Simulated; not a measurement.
Lr-, 104 electrons, occupied as [Rn] 5f14 7s2 7p2.

All-electron calculation, scalar-relativistic Kohn-Sham, r2SCAN, spin-polarised, spherical densities, finite nucleus; open shells are filled with parallel spins first (spin-orbit coupling, left out, can overturn this in heavy ions); meta-GGA in the generalised Kohn-Sham scheme; Fermi nuclear charge, rms radius 5.95 fm (estimated from 0.836 A^(1/3) + 0.57 fm); hard spherical wall at 20 bohr. Program: a radial shooting solver on a logarithmic mesh with Libxc functionals.

Energy parts (eV):
total: -1020334.31
kinetic: 1268463.28
electron-nucleus: -2646433.98
Hartree: 373474.57
exchange-correlation: -15838.18

Orbitals (lengths in bohr, moments of r in powers of bohr; r(max) is where P^2 peaks; r(90%) holds 90 % of the orbital's charge):
orbital	occ.	eigenvalue (eV)	r(90%)	r(max)
1s up	1	-153906.8	0.0215	0.006490
1s down	1	-153906.8	0.0215	0.006490
2s up	1	-30154.17	0.0753	0.04014
2s down	1	-30154.17	0.0753	0.04014
2p up	3	-23880.14	0.0761	0.03566
2p down	3	-23880.14	0.0761	0.03566
3s up	1	-7894.095	0.183	0.1147
3s down	1	-7894.094	0.183	0.1147
3p up	3	-6191.066	0.196	0.1205
3p down	3	-6191.064	0.196	0.1205
3d up	5	-4963.447	0.186	0.09926
3d down	5	-4963.446	0.186	0.09926
4s up	1	-2145.957	0.379	0.2543
4s down	1	-2145.954	0.379	0.2543
4p up	3	-1591.209	0.420	0.2774
4p down	3	-1591.206	0.420	0.2774
4d up	5	-1120.955	0.443	0.2799
4d down	5	-1120.952	0.443	0.2799
4f up	7	-655.4332	0.443	0.2389
4f down	7	-655.4302	0.443	0.2389
5s up	1	-501.9135	0.756	0.5156
5s down	1	-501.9025	0.756	0.5156
5p up	3	-323.6781	0.867	0.5795
5p down	3	-323.6710	0.867	0.5795
5d up	5	-160.0252	1.02	0.6429
5d down	5	-160.0182	1.02	0.6429
5f up	7	-10.8547	1.57	0.7610
5f down	7	-10.8364	1.57	0.7610
6s up	1	-70.9959	1.67	1.075
6s down	1	-70.9554	1.67	1.075
6p up	3	-29.4629	2.17	1.314
6p down	3	-29.4563	2.17	1.315
6d up	0	0.8585	5.89	2.028
6d down	0	1.2114	4.54	1.992
6f up	0	3.0691	17.1	14.71
7s up	1	-3.0234	5.44	2.947
7s down	1	-2.5949	4.96	2.876
7p up	2	0.8792	10.1	4.691
7p down	0	2.4243	7.29	4.026

The highest occupied level is 7p up at 0.879 eV. The configuration is held as typed, so some empty levels lie below it. The electron density at the nucleus is 1.781e+07 e/bohr^3 (large components only). The spin density at the nucleus is -65.91 e/bohr^3 (1s -0.68, 2s 0.14, 3s 0.26, 4s 0.19, 5s 0.40, 6s 0.21, 7s -66.44).

Timing: the calculation behind this took 0.45 s on one thread (processor not recorded).
